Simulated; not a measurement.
Calculated with an electronic-structure code (gas phase, PBE0-D4/def2-TZVP geometries, no zero-point term in ΔE). CBS: MP2 limit from def2 TZ/QZ plus the TZ coupled-cluster correction, frozen cores. Each species was taken in one conformer, which may not be the lowest.

Reaction (formal exchange of groups at the Si–S bond): `N[Si@H](F)S[Si@@H](N)Cl` + `COC` → `CO[SiH](N)F` + `CS[SiH](N)Cl`

```
         level  ΔE (kcal/mol)
MP2/def2-QZVPP          -18.3
  HF/CBS(def2)          -20.3
```

(1) What does CCSD(T)/CBS give? (Estimate.)

Largest T1 diagnostic among the species: 0.011.

## Answers

(1) The program gave: -17.9 kcal/mol. The listed levels differ from it by -0.4, -2.4 kcal/mol.

In def2-TZVPP, CCSD(T) changes the Hartree–Fock value by +2.3 kcal/mol (the triples alone add +0.6 kcal/mol) and MP2 changes it by +1.9 kcal/mol. From PBE to PBE0 (25 % exact exchange), in def2-TZVPP and without D4, ΔE moves by −0.8 kcal/mol. The D4 term adds +1.6 kcal/mol with B3LYP and +0.9 kcal/mol with PBE0; it sums over pairs of atoms, weighted by their polarisabilities, and B3LYP, whose exchange is more repulsive, gets the larger term.

B3LYP here is the variant with VWN-RPA as its local correlation; programs differ in this.

CCSD(T)/CBS has its own doubt, a few kJ/mol and more with outer-core shells, so smaller differences from it don't rank the levels.

Wall times of runs on species here (9 to 13 atoms): PBE0-D4/def2-TZVPP single point (4 runs), 1.1 to 12 s each on 2 to 4 threads, plus one NVIDIA H100 GPU for one of the runs; PBE0-D4/def2-TZVP vibrational analysis (3 runs), 36 s to 2.6 min each on 4 threads. They ran on various AMD EPYC and Arm Neoverse processors (where recorded). Some hosts and some GPUs were shared, and the program was a development build.
